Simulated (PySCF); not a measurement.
Computed structure and properties of Ra(OH)2(NH3)

System: Ra(OH)2(NH3) (singlet); start: displaced along the imaginary mode (C1). Method: PySCF 2.14.0, RKS PBE, Ra CRENBL with ECP78, O def2-SVP, H def2-SVP, N def2-SVP; non-relativistic Hamiltonian with scalar-relativistic core potentials where named; density fitting; no spin-orbit coupling.

Input of the relaxation:

```python
mol = gto.M(atom='''
Ra     0.04925     0.09562    -0.23909
O      1.95417    -0.47889     1.08560
H      2.54490    -0.44372     1.85548
O     -1.34363     1.54461     1.03275
H     -1.63222     2.07394     1.79317
N     -1.25959    -2.31564     0.92058
H     -0.95492    -2.15401     1.91016
H     -2.29497    -2.39828     0.96140
H     -0.89600    -3.26234     0.69072''',
    basis={'Ra': 'CRENBL', 'O': 'def2-SVP', 'H': 'def2-SVP', 'N': 'def2-SVP'},
    ecp={'Ra': 'CRENBL'},
    charge=0, spin=0)
mf = dft.RKS(mol, xc='PBE')
mf.grids.atom_grid = (50, 194)
mf = mf.density_fit()  # fitting sets: Ra AutoAux, O def2-universal-JKFIT, H def2-universal-JKFIT, N def2-universal-JKFIT
mf.conv_tol = 1e-08; mf.max_cycle = 55
mf.kernel(dm0)  # dm0: converged density of the start geometry
# quasi-Newton relaxation in Cartesian coordinates to a largest gradient under 0.00045 Eh/bohr, steps kept in the point group
```

Run from Python with OMP_NUM_THREADS=2; the lines above give its settings. Where DIIS fails, smearing, a level shift and second-order steps follow.
It took 36 s on 2 threads of Arm Neoverse V1 (shared host), from the converged density of the start.

Course of the relaxation:

```csv
step,energy above end (eV),largest force component within the symmetry (eV/Å)
0,0.0133,0.586
1,0.0032,0.042
2,0.0029,0.029
3,0.0022,0.026
4,0.0018,0.035
5,0.0010,0.045
6,0.0004,0.031
7,0.0002,0.013
8,0.0001,0.010
9,0.0000,0.021
```

Relaxed geometry (C1):

```xyz
9

Ra    0.0779    0.0767   -0.2538
O     1.9885   -0.4389    1.0765
H     2.5690   -0.4047    1.8539
O    -1.3505    1.4710    1.0451
H    -1.6190    1.9970    1.8154
N    -1.2662   -2.3083    0.9127
H    -0.9919   -2.1059    1.8866
H    -2.2951   -2.3535    0.9305
H    -0.9457   -3.2723    0.7438
```

```
     contact      Å
 Ra1–O2 (OH)  2.385
 Ra1–O4 (OH)  2.382
Ra1–N6 (NH3)  2.976
```

On the finer grid (75, 302):

```
HOMO                                                          : -4.20 eV
LUMO                                                          : -1.40 eV
Dipole about the centre of mass                               : 4.95 D
Set of Mulliken populations of Ra1 outside the core potential : s 2.14, p 6.21, d 0.90
D3(BJ) dispersion energy (not in the energies)                : -0.121 eV
```

```csv
atom,Mulliken (e),Löwdin (e),spin (e)
Ra1,0.76,0.58,0.00
O2,-0.59,-0.44,0.00
H3,0.14,0.05,0.00
O4,-0.59,-0.43,0.00
H5,0.14,0.05,0.00
N6,-0.27,-0.09,0.00
H7,0.15,0.10,0.00
H8,0.13,0.09,0.00
H9,0.13,0.09,0.00
```

On the grid (50, 194), as all that follows. Harmonic modes: a minimum within the noise of the softest modes; lowest 19 cm⁻¹ (negative: unstable), highest 3783 cm⁻¹, zero-point energy 1.598 eV.

Taking off one OH (charge -1, singlet; the rest: singlet) in vacuum, both parts rigid, costs 8.76 eV; the small basis without counterpoise inflates it. Most of it is the attraction of opposite charges; other ways to part are cheaper, and one spin state was tried for the rest.

Rigid scan of OH along the line from its metal:

```tsv
distance to O2 (Å)	energy (eV)
2.08	0.730
2.18	0.282
2.28	0.059
2.38	0.000
2.48	0.050
2.58	0.175
2.78	0.546
3.08	1.194
3.48	1.975
3.98	2.702
```

Taking off one NH3 (charge 0, singlet; the rest: singlet) in vacuum, both parts rigid, costs 0.81 eV; the small basis without counterpoise inflates it.

Rigid scan of NH3 along the line from its metal:

```json
{"distance to N6 (Å)": "2.68", "energy (eV)": "0.154"}
{"distance to N6 (Å)": "2.78", "energy (eV)": "0.060"}
{"distance to N6 (Å)": "2.88", "energy (eV)": "0.013"}
{"distance to N6 (Å)": "2.98", "energy (eV)": "0.000"}
{"distance to N6 (Å)": "3.08", "energy (eV)": "0.009"}
{"distance to N6 (Å)": "3.18", "energy (eV)": "0.034"}
{"distance to N6 (Å)": "3.38", "energy (eV)": "0.106"}
{"distance to N6 (Å)": "3.68", "energy (eV)": "0.230"}
{"distance to N6 (Å)": "4.08", "energy (eV)": "0.378"}
{"distance to N6 (Å)": "4.58", "energy (eV)": "0.513"}
```

One start shape was tried, so this needn't be the lowest isomer.
